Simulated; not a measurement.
The arsenic ion As+, 32 electrons, occupied as [Ar] 3d10 4s2 4p1.75 5p0.25 (fractional occupations, a model configuration). Method: Dirac Kohn-Sham, PBEsol, spin-unpolarised, spherical densities, finite nucleus; open shells fill j = l - 1/2 first; Fermi nuclear charge, rms radius 4.0968 fm; computed with a radial shooting solver on a logarithmic mesh with Libxc functionals.

Normalised radial functions P(r) = r R(r) (large component), r in bohr:

r,3d3/2,4s1/2,4p1/2
0.001769,0.0000,0.0268,0.0006
0.002398,0.0000,0.0353,0.0010
0.00325,0.0000,0.0460,0.0017
0.004404,0.0001,0.0594,0.0028
0.005969,0.0001,0.0755,0.0046
0.008089,0.0003,0.0939,0.0077
0.01096,0.0007,0.1135,0.0129
0.01486,0.0016,0.1312,0.0214
0.01998,0.0036,0.1419,0.0344
0.02707,0.0081,0.1383,0.0548
0.03669,0.0181,0.1100,0.0839
0.04973,0.0391,0.0479,0.1213
0.06739,0.0810,-0.0486,0.1618
0.09134,0.1594,-0.1598,0.1908
0.1238,0.2936,-0.2371,0.1832
0.1678,0.4969,-0.2124,0.1107
0.2274,0.7579,-0.0444,-0.0349
0.3081,1.0204,0.2122,-0.2104
0.4176,1.1873,0.3870,-0.3168
0.566,1.1711,0.2991,-0.2520
0.767,0.9683,-0.0674,0.0006
1.04,0.6628,-0.5193,0.3458
1.409,0.3661,-0.7978,0.6308
1.909,0.1556,-0.7680,0.7283
2.567,0.0484,-0.5115,0.6088
3.479,0.0091,-0.2229,0.3615
4.715,0.0009,-0.0594,0.1462
6.39,0.0000,-0.0086,0.0373
8.661,0.0000,-0.0006,0.0051
11.74,0.0000,0.0000,0.0003
15.91,0.0000,0.0000,0.0000
21.56,0.0000,0.0000,0.0000

3d3/2: eigenvalue -52.259 eV, 0 radial nodes, <r> = 0.674 bohr, 90 % of the charge inside 1.13 bohr. 4s1/2: eigenvalue -24.589 eV, 3 radial nodes at r = 0.0585, 0.240, 0.733 bohr, <r> = 1.86 bohr, 90 % of the charge inside 2.76 bohr. 4p1/2: eigenvalue -14.653 eV, 2 radial nodes at r = 0.214, 0.767 bohr, <r> = 2.25 bohr, 90 % of the charge inside 3.40 bohr.

The run behind this took 0.16 s (wall time) on one thread (processor not recorded).
